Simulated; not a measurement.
Molecular dynamics of ClFGeH2

Input file:

```yaml
crystal:
  periodic: [false, false, false]
  atoms:
    - { symbol: Ge, position_ang: [0.236235, -0.051667, -0.355822] }
    - { symbol: F, position_ang: [0.918413, 0.028245, 1.526729] }
    - { symbol: H, position_ang: [1.645363, 0.061171, 0.453826] }
    - { symbol: Cl, position_ang: [-0.992191, 1.707651, -0.608198] }
    - { symbol: H, position_ang: [-0.80742, -1.198699, -0.308534] }
basis:
  gaussian: { orbitals: def2-SVP }
hamiltonian:
  xc: pbe0
  dispersion: d4
md:
  timestep: 0.5
  n_steps: 200
  ensemble: nve
  temperature: 300.0
  initial_velocities: maxwell_boltzmann
  seed: 11918
```

Launched with:

```bash
$ dft run input.yaml --threads 1 --pin off --max-ram 2048MiB --backend cpu --events-out ev --progress --plain --runs-dir out
```

It starts at the highest image of a converged band. Of that band: Neighbouring images differ by up to 1.7 eV, so the band resolves the path poorly. A vibrational analysis at the climbing image gives one clearly imaginary mode, 1326i cm⁻¹: a first-order saddle point.

Output, in part (step lines, the closing report, with atoms numbered from 0):

```
md step     0: t =     0.00 fs  T =   300.0 K  F+E_penalty+E_count = -71762.68422664 eV  E_kin = 0.116334 eV  conserved = -71762.56789264 eV  (26 SCF iters)
md step     1: t =     0.50 fs  T =   295.2 K  F+E_penalty+E_count = -71762.68231605 eV  E_kin = 0.114464 eV  conserved = -71762.56785193 eV  (31 SCF iters)
md step     2: t =     1.00 fs  T =   282.1 K  F+E_penalty+E_count = -71762.67719047 eV  E_kin = 0.109405 eV  conserved = -71762.56778556 eV  (31 SCF iters)
md step     3: t =     1.50 fs  T =   263.3 K  F+E_penalty+E_count = -71762.66982334 eV  E_kin = 0.102117 eV  conserved = -71762.56770599 eV  (31 SCF iters)
md step     4: t =     2.00 fs  T =   241.9 K  F+E_penalty+E_count = -71762.66141946 eV  E_kin = 0.093795 eV  conserved = -71762.56762471 eV  (31 SCF iters)
md step     5: t =     2.50 fs  T =   221.0 K  F+E_penalty+E_count = -71762.65324615 eV  E_kin = 0.085698 eV  conserved = -71762.56754783 eV  (31 SCF iters)
md step     6: t =     3.00 fs  T =   203.8 K  F+E_penalty+E_count = -71762.64650930 eV  E_kin = 0.079028 eV  conserved = -71762.56748153 eV  (31 SCF iters)
md step     7: t =     3.50 fs  T =   193.0 K  F+E_penalty+E_count = -71762.64225927 eV  E_kin = 0.074830 eV  conserved = -71762.56742937 eV  (30 SCF iters)
[... lines left out ...]
Total energy: -71763.23182021 eV, -2637.2501265272 hartree
Atom 0 at     0.081567    -0.133454    -0.819341 Å, force     1.640245    -0.301057     0.131547 eV/Å
Atom 1 at     1.490859     0.276495     3.015746 Å, force    -1.119505     1.065475    -0.651869 eV/Å
Atom 2 at     0.872770     0.921924     2.691812 Å, force     1.064418    -1.032506     0.559507 eV/Å
Atom 3 at    -0.951096     1.712553    -0.495878 Å, force    -0.580442     0.691315     0.172877 eV/Å
Atom 4 at    -1.124947    -1.017744    -1.162884 Å, force    -1.004716    -0.423228    -0.212063 eV/Å
Dipole moment:    -0.166781    -0.021733    -0.205865 e Å
```

The steps, from the saved trajectory:

| time (fs) | T (K) | potential energy less start (eV) | conserved less start (meV/atom) |
| --- | --- | --- | --- |
| 0 | 300 | 0.000 | 0.00 |
| 3 | 204 | 0.038 | 0.08 |
| 6 | 287 | 0.006 | 0.09 |
| 9 | 596 | -0.115 | -0.09 |
| 12 | 699 | -0.154 | 0.19 |
| 15 | 1199 | -0.349 | -0.06 |
| 18 | 1632 | -0.517 | -0.14 |
| 21 | 1779 | -0.572 | 0.30 |
| 24 | 2083 | -0.691 | 0.04 |
| 27 | 2504 | -0.857 | -0.40 |
| 30 | 2359 | -0.799 | -0.05 |
| 33 | 2152 | -0.717 | 0.19 |
| 36 | 2214 | -0.744 | -0.40 |
| 39 | 2066 | -0.687 | -0.40 |
| 42 | 1903 | -0.621 | 0.18 |
| 45 | 1987 | -0.654 | 0.07 |
| 48 | 2092 | -0.696 | -0.23 |
| 51 | 2153 | -0.719 | -0.14 |
| 54 | 1954 | -0.640 | 0.34 |
| 57 | 1938 | -0.634 | 0.13 |
| 60 | 2235 | -0.753 | -0.46 |
| 63 | 2167 | -0.725 | -0.32 |
| 66 | 1951 | -0.639 | 0.26 |
| 69 | 2207 | -0.741 | -0.21 |
| 72 | 2191 | -0.735 | -0.38 |
| 75 | 1978 | -0.650 | 0.06 |
| 78 | 1999 | -0.657 | 0.35 |
| 81 | 1969 | -0.647 | -0.02 |
| 84 | 2013 | -0.666 | -0.31 |
| 87 | 1939 | -0.636 | -0.07 |
| 90 | 1652 | -0.523 | 0.24 |
| 93 | 1836 | -0.598 | -0.38 |
| 96 | 1916 | -0.629 | -0.48 |
| 99 | 1583 | -0.497 | 0.18 |

The run went to its last step. The conserved energy stayed within 0.49 meV per atom of its start (net change -0.19 meV per atom), so the integration is sound. The kinetic energy rose, since the run started high on the potential surface and went downhill. It ends in pieces (ClGeH + FH), so much of that is their flight and rotation, not heat. A run of 0.1 ps of so small a system gives no equilibrium averages. The orbitals stay closed-shell, which can raise the energy where a bond breaks towards radicals; this wasn't checked here.

Between its relaxed ends the band would form F2–H3 and break Ge1–F2, Ge1–H3. These pairs go: F2–H3 1.30 → 0.95 Å, Ge1–F2 2.00 → 4.11 Å, Ge1–H3 1.63 → 3.75 Å. In the last frame they stand as after the step (other bonds may differ from the relaxed reactants and products). It ends as ClGeH + FH. Pairs count as bonded within 1.25 times the sum of covalent radii (0.12 Å more for H–H).

Last frame:

```xyz
5
Properties=species:S:1:pos:R:3
Ge 0.082 -0.134 -0.819
F 1.491 0.277 3.016
H 0.873 0.922 2.692
Cl -0.951 1.713 -0.496
H -1.125 -1.018 -1.163
```

Run time: 8.4 min on 1 thread of Arm Neoverse V1, on a shared host, peak memory 0.13 GiB.
